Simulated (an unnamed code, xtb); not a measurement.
**Group exchange: C3H9N + SiH3(OH) → C3H10Si + H3NO**

Species: C3H9N (isopropylamine) `CC(C)N`, singlet; SiH3(OH) (silanol), singlet; C3H10Si `CC(C)[SiH3]`, singlet; H3NO (hydroxylamine) `NO`, singlet. The partners trade NH2 for SiH3: C–NH2 and O–SiH3 bonds give way to C–SiH3 and O–NH2.

Shapes, held fixed at every level: PBE0-D4/def2-TZVP. Flexible molecules stand in one conformer, not always the lowest. Programs: unnamed code, xtb 6.7.1, xtb 6.7.1 later snapshot. The zero-point and thermal change to 298 K, harmonic and unscaled (PBE0-D4/def2-TZVP), is -0.3 kJ/mol.

```csv
level,kind,ΔH(298 K) (kJ/mol),less CCSD(T)/CBS estimate,core time (sum over the molecules)
GFN0-xTB,semi-empirical,+192.5,-79.6,–
HF/def2-SVP,Hartree–Fock,+273.5,+1.4,–
SPW92/def2-TZVPP,LDA,+256.3,-15.8,13 s
wB97M-V/def2-TZVPP,range-separated hybrid,+263.2,-8.9,90 s
wB97X-V/def2-TZVPP,range-separated hybrid,+260.1,-12.0,63 s
MP2/def2-TZVPP,perturbation theory,+281.4,+9.3,–
CCSD(T)/def2-TZVPP,coupled cluster or CI,+268.2,-3.9,13 min
CCSD(T)/CBS estimate,coupled cluster or CI,+272.1,0.0,16 min
```

The highest level, CCSD(T)/CBS estimate, gives ΔH(298 K) = +272.1 kJ/mol; the levels span +192.5 to +281.4. GFN0-xTB strays far from the other rows. The column of differences is taken from that level and isn't an error. No measured value is set beside it here. The CBS estimate extrapolates MP2 from def2-TZVPP and def2-QZVPP and adds CCSD(T) − MP2 in the triple-zeta set, cores frozen. Core time is wall time times threads, on shared x86 and Arm servers, and rough.

Time and hardware: various AMD EPYC and Arm Neoverse processors (where recorded). PBE0-D4/def2-TZVP vibrational analysis in the unnamed code (4 runs, 5 to 14 atoms), 9 s to 2.5 min each on 2 to 4 threads. The times give a sense of scale. Some hosts were shared, so the times are rough. The unnamed code was a development build.
